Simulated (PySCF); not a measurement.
Finite-field polarisability of S⁺ (sulfur, charge +1)

[Ne] 3s2 3p3, high-spin 4S determinant. Calculation: PySCF 2.14, in dyall-av2z; no relativity, point nucleus. Frozen: [Ne]. Energy changes in a uniform field (μhartree):

| axis | F (au) | HF | MP2 | CCSD | CCSD(T) |
| --- | --- | --- | --- | --- | --- |
| x | 0.0043 | -101.991 | -97.856 | -97.166 | -97.335 |
| x | 0.0086 | -408.014 | -391.479 | -388.717 | -389.393 |

Derive α along x at CCSD(T) from the two fields.

With ΔE = −αF²/2 − γF⁴/24, α = −(16 ΔE(F) − ΔE(2F))/(6F²) = 10.53 bohr³.

And the mean polarisability at each level?

HF 11.03, MP2 10.58, CCSD 10.51, CCSD(T) 10.53 bohr³.

A double-zeta set is small for polarisabilities.
